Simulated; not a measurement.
Reactions of BClFH₃Si (`B[SiH](F)Cl`).

Isolated molecules relaxed with PBE0-D4/def2-TZVP; ΔE leaves out vibrations. CBS: MP2 limit from def2 TZ/QZ plus the TZ coupled-cluster correction, frozen cores. This one scheme is used for every species. DFT in def2-TZVPP. B3LYP here is the variant with VWN-RPA as its local correlation; programs differ in this. def2 core potentials past Kr. For Br, I, Sn, Ti outer-core shells are correlated without core-valence functions, which leaves a few kJ/mol of doubt a bond. Scalar relativity is left out up to krypton. One conformer a species, not always the lowest. Close contacts that the SMILES don't draw, and that count in the energies: Br···B 2.50 Å in `B[SiH](Cl)Br`; O···B 1.66 Å in `BC(O)O`.

```
                                                                               reaction  HF/CBS(def2) (kJ/mol)  B3LYP-D4 (kJ/mol)  PBE-D4 (kJ/mol)  r2SCAN-D4 (kJ/mol)  CCSD(T)/CBS(def2) (kJ/mol)
`B[SiH](F)Cl` + `[OH][Ti]([OH])([OH])[Br]` → `B[SiH](Cl)Br` + `[OH][Ti]([OH])([OH])[F]`                     72                 32                5                  22                          38
                                     `B[SiH](F)Cl` + `BC(O)O` → `BOC(B)O` + `F[SiH2]Cl`                   -163               -148             -131                -141                        -145
            `B[SiH](F)Cl` + `CC1[SiH2][SiH2]1` → `B[SiH2]Cl` + `C[C@H]1[SiH2][Si@@H]1F`                     17                 20               20                  21                          21
                                    `B[SiH](F)Cl` + `CC(C)I` → `BC(C)C` + `F[SiH](Cl)I`                   -133               -127             -127                -134                        -127
                      `B[SiH](F)Cl` + `C[SiH](S)Cl` → `C[Si@@H](Cl)S[Si@@H](F)Cl` + BH₃                    -81                -89              -82                 -88                         -90
                                     `B[SiH](F)Cl` + `NC(F)S` → `BNC(F)S` + `F[SiH2]Cl`                   -156               -161             -155                -159                        -163
                                      `B[SiH](F)Cl` + `C=CCI` → `B[SiH](F)I` + `C=CCCl`                     63                 29                5                  17                          28
                                      `B[SiH](F)Cl` + `N=C=O` → `O=C=N[SiH](F)Cl` + BH₃                   -145               -121             -100                -117                        -122
                                           `B[SiH](F)Cl` + `C=C` → `B[SiH](F)C=C` + HCl                    111                100               96                 100                         100
                              `B[SiH](F)Cl` + `[CH3][SnH3]` → `B[SiH](Cl)[SnH3]` + `CF`                    252                176              137                 165                         184
```

Largest T1 diagnostic: 0.023, for `[OH][Ti]([OH])([OH])[F]`.

Wall times of runs on species here (2 to 13 atoms): PBE-D4/def2-TZVPP single point (29 runs), 0.25 to 5.5 s each on 2 to 8 threads, plus one NVIDIA H100 GPU for one of the runs; PBE0-D4/def2-TZVPP single point (29 runs), 0.2 to 6 s each on 2 to 8 threads, plus one NVIDIA H100 GPU for one of the runs; B3LYP-D4/def2-TZVPP single point (29 runs), 0.25 to 9 s each on 2 to 8 threads, plus one NVIDIA H100 GPU for one of the runs; PBE0-D4/def2-TZVP relaxation (29 runs), 0.65 s to 3 min each on 2 to 8 threads, plus one NVIDIA H100 GPU for 2 of the runs; CCSD(T)/def2-TZVPP single point (29 runs), 0.25 s to 6.8 min each on 2 to 8 threads, plus one NVIDIA H100 GPU for 2 of the runs; PBE0-D4/def2-TZVP vibrational analysis (23 runs), 1.5 s to 5.3 min each on 2 to 8 threads. They ran on various AMD EPYC and Arm Neoverse processors (where recorded). Some hosts and some GPUs were shared, so the times are rough. The program was a development build.
